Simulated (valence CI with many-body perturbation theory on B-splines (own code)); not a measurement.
**Energy levels of Mt CIII**

Method: valence CI with perturbative core correlation (CI+MBPT): five valence electrons over a frozen Dirac-Fock core [He], radial functions for each j: 9 s, 9 p, 8 d, 6 f, 3 g, 1 h, with the one-electron correlation potential Σ1, the two-electron term Σ2, the three-electron term Σ3, Breit, model QED; selected CI, second order for the rest (own B-spline code, finite nucleus).

No measured spectrum was set against this ion. As an estimate, large intervals hold to a few tenths of a per cent, small ones and those within an open d or f shell to about a per cent. Among the levels kept, up to 1600 cm⁻¹ of a level comes from second order outside the variational space, and about a tenth of that is noise between levels of different J, which matters for small intervals.

Levels 46 to 81 of 81, with energies above the lowest level, (2s^2 2p1/2^2 2p3/2) J=3/2. "Leading %" is the weight of the configuration and term that name the level; weights of strongly mixed levels are sums over their largest components and can fall short. In the jj column 3d3/2^4 stands for four electrons in 3d with j = 3/2. Lifetimes count E1, E2, E3, M1 and M2 decay at the calculated energies, and are blank where another channel may lead or the interval is too uncertain; long ones can be off by a factor of two.

| No. | Configuration | Term | J | E (Ry) | Leading % | Leading jj | Lifetime |
| --- | --- | --- | --- | --- | --- | --- | --- |
| 46 | 2s2 2p2 3p | 2F° | 7/2 | 2265.3 | 66 | 2s^2 2p1/2 2p3/2 3p3/2 (100 %) | 7.57 fs |
| 47 | 2s2 2p2 3p | 2D° | 3/2 | 2265.3 | 52 | 2s^2 2p1/2 2p3/2 3p3/2 (100 %) | 7.57 fs |
| 48 | 2s2 2p2 3p | 4S° | 3/2 | 2269.0 | 36 | 2s^2 2p1/2 2p3/2 3p3/2 (100 %) | 7.91 fs |
| 49 | 2s2 2p2 3p | 2D° | 5/2 | 2269.2 | 68 | 2s^2 2p1/2 2p3/2 3p3/2 (100 %) | 7.60 fs |
| 50 | 2s2 2p2 3p | 2P° | 1/2 | 2272.7 | 88 | 2s^2 2p1/2 2p3/2 3p3/2 (100 %) | 6.33 fs |
| 51 | 2s2 2p2 3d | 4F | 5/2 | 2277.0 | 47 | 2s^2 2p1/2 2p3/2 3d3/2 (100 %) | 1.07 fs |
| 52 | 2s2 2p2 3d | 4F | 3/2 | 2277.3 | 43 | 2s^2 2p1/2 2p3/2 3d3/2 (100 %) | 300 as |
| 53 | 2s2 2p2 3d | 2G | 7/2 | 2278.0 | 59 | 2s^2 2p1/2 2p3/2 3d3/2 (100 %) | 2.23 fs |
| 54 | 2s2 2p2 3d | 4D | 1/2 | 2278.5 | 74 | 2s^2 2p1/2 2p3/2 3d3/2 (100 %) | 419 as |
| 55 | 2s2 2p2 3d | 2D | 5/2 | 2279.4 | 39 | 2s^2 2p1/2 2p3/2 3d3/2 (100 %) | 88.5 as |
| 56 | 2s2 2p2 3d | 2D | 3/2 | 2279.9 | 48 | 2s^2 2p1/2 2p3/2 3d3/2 (100 %) | 93.2 as |
| 57 | 2s2 2p2 3d | 2P | 1/2 | 2281.3 | 40 | 2s^2 2p1/2 2p3/2 3d3/2 (100 %) | 92.4 as |
| 58 | 2s 2p3 3p | 4D | 7/2 | 2305.9 | 51 | 2s 2p1/2^2 2p3/2 3p3/2 (99 %) | 8.31 fs |
| 59 | 2s 2p3 3p | 2P | 3/2 | 2307.6 | 33 | 2s 2p1/2^2 2p3/2 3p3/2 (100 %) | 1.05 fs |
| 60 | 2s 2p3 3p | 4P | 5/2 | 2309.8 | 39 | 2s 2p1/2^2 2p3/2 3p3/2 (99 %) | 1.13 fs |
| 61 | 2s 2p3 3p | 2P | 1/2 | 2310.8 | 42 | 2s 2p1/2^2 2p3/2 3p3/2 (100 %) | 648 as |
| 62 | 2s 2p3 3d | 4D° | 5/2 | 2318.3 | 29 | 2s 2p1/2^2 2p3/2 3d3/2 (100 %) | 1.00 fs |
| 63 | 2s 2p3 3p | 2D | 5/2 | 2318.7 | 34 | 2s 2p1/2^2 2p3/2 3p3/2 (94 %) | 462 as |
| 64 | 2s2 2p2 3d | 4D | 7/2 | 2318.8 | 48 | 2s^2 2p1/2 2p3/2 3d5/2 (99 %) | 12.5 fs |
| 65 | 2s 2p3 3d | 2F° | 7/2 | 2318.9 | 30 | 2s 2p1/2^2 2p3/2 3d3/2 (100 %) | 1.83 fs |
| 66 | 2s 2p3 3d | 4D° | 3/2 | 2319.2 | 30 | 2s 2p1/2^2 2p3/2 3d3/2 (100 %) | 541 as |
| 67 | 2s2 2p2 3d | 2G | 9/2 | 2319.5 | 66 | 2s^2 2p1/2 2p3/2 3d5/2 (100 %) | 236 fs |
| 68 | 2s2 2p2 3d | 2P | 3/2 | 2320.0 | 35 | 2s^2 2p1/2 2p3/2 3d5/2 (69 %) | 238 as |
| 69 | 2s 2p3 3d | 4P° | 1/2 | 2320.3 | 46 | 2s 2p1/2^2 2p3/2 3d3/2 (100 %) | 1.07 fs |
| 70 | 2s2 2p2 3d | 2F | 5/2 | 2320.6 | 42 | 2s^2 2p1/2 2p3/2 3d5/2 (100 %) | 174 as |
| 71 | 2s 2p3 3p | 2P | 1/2 | 2321.1 | 22 | 2s 2p1/2^2 2p3/2 3p3/2 (79 %) | 531 as |
| 72 | 2s 2p3 3p | 2P | 3/2 | 2321.7 | 26 | 2s 2p1/2^2 2p3/2 3p3/2 (67 %) | 351 as |
| 73 | 2s2 2p2 3d | 4P | 5/2 | 2322.3 | 39 | 2s^2 2p1/2 2p3/2 3d5/2 (94 %) | 90.9 as |
| 74 | 2s2 2p2 3d | 2F | 7/2 | 2322.4 | 72 | 2s^2 2p1/2 2p3/2 3d5/2 (100 %) | 84.5 as |
| 75 | 2s2 2p2 5s | 4P | 1/2 | 2323.9 | 39 | 2s^2 2p1/2^2 5s (88 %) | 956 as |
| 76 | 2s2 2p2 3d | 2D | 3/2 | 2324.1 | 57 | 2s^2 2p1/2 2p3/2 3d5/2 (98 %) | 126 as |
| 77 | 2s2 2p2 3d | 2P | 1/2 | 2324.9 | 45 | 2s^2 2p1/2 2p3/2 3d5/2 (83 %) | 144 as |
| 78 | 2s2 2p2 5p | 2P° | 1/2 | 2326.2 | 47 | 2s^2 2p1/2^2 5p1/2 (98 %) | 1.55 fs |
| 79 | 2s 2p3 3d | 2D° | 3/2 | 2330.2 | 41 | 2s 2p1/2^2 2p3/2 3d3/2 (100 %) | 446 as |
| 80 | 2s 2p3 3d | 2F° | 5/2 | 2330.4 | 38 | 2s 2p1/2^2 2p3/2 3d3/2 (100 %) | 676 as |
| 81 | 2s 2p3 3d | 2P° | 1/2 | 2331.9 | 43 | 2s 2p1/2^2 2p3/2 3d3/2 (98 %) | 440 as |

Time and hardware: the calculation behind this took 2.8 min of wall time on one thread of Arm Neoverse V1. The host was shared with other jobs.
